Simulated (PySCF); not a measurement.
Bonds: Ga1-Te2 2.780 Å, Te2-C3 2.144 Å, Te2-C4 2.144 Å. Ga1 carries H11, H12, H13; C3 carries H5, H6, H7; C4 carries H8, H9, H10.

Geometry: PBE0-D3(BJ)/def2-SVP; GIAO shifts from PySCF, gas phase, scalar relativity only through the core potential, averaged over equivalent atoms.

At PBE0/pcSseg-1 (pcSseg-2 on Ga, def2-TZVP on Te) (192 basis functions, 91 s wall time on 1 thread of an Intel Xeon, shared host):
| atoms | δ (ppm) |
| --- | --- |
| Ga1 | 269.4 |
| C3/C4 | 10.7 |
| H11/H12/H13 | 4.21 |
| H5/H6/H7/H8/H9/H10 | 1.65 |

Scale: ⁷¹Ga (σref 1817.03) against [Ga(H2O)6]3+; ¹³C (σref 184.41), ¹H (σref 31.27) vs TMS (reference shieldings calculated alike).

Task: Predict the values at B3LYP/pcSseg-1 (pcSseg-2 on Ga, def2-TZVP on Te) on the same geometry.

Result: 
| atoms | δ at B3LYP/pcSseg-1 (pcSseg-2 on Ga, def2-TZVP on Te) | change |
| --- | --- | --- |
| Ga1 | 284.5 | +15.1 |
| C3/C4 | 11.7 | +1.0 |
| H11/H12/H13 | 4.19 | -0.02 |
| H5/H6/H7/H8/H9/H10 | 1.65 | +0.00 |

References, each an isolated molecule treated in the same way: ⁷¹Ga (σref 1798.95) against [Ga(H2O)6]3+; TMS for ¹³C (σref 179.24) and ¹H (σref 31.38).

The largest change is at Ga1 (Ga bonded to Te, 3 H). Cost: 192 basis functions, 64 s wall time on 1 thread of an Intel Xeon, shared host.

Te is described by an effective core potential, so it has no shielding of its own here; spin–orbit effects on the atoms bonded to it, which can be large, are absent, and the values of these neighbours are rough. Relativistic effects, spin–orbit coupling among them, are left out; they matter for Ga and for the light atoms bonded to it.
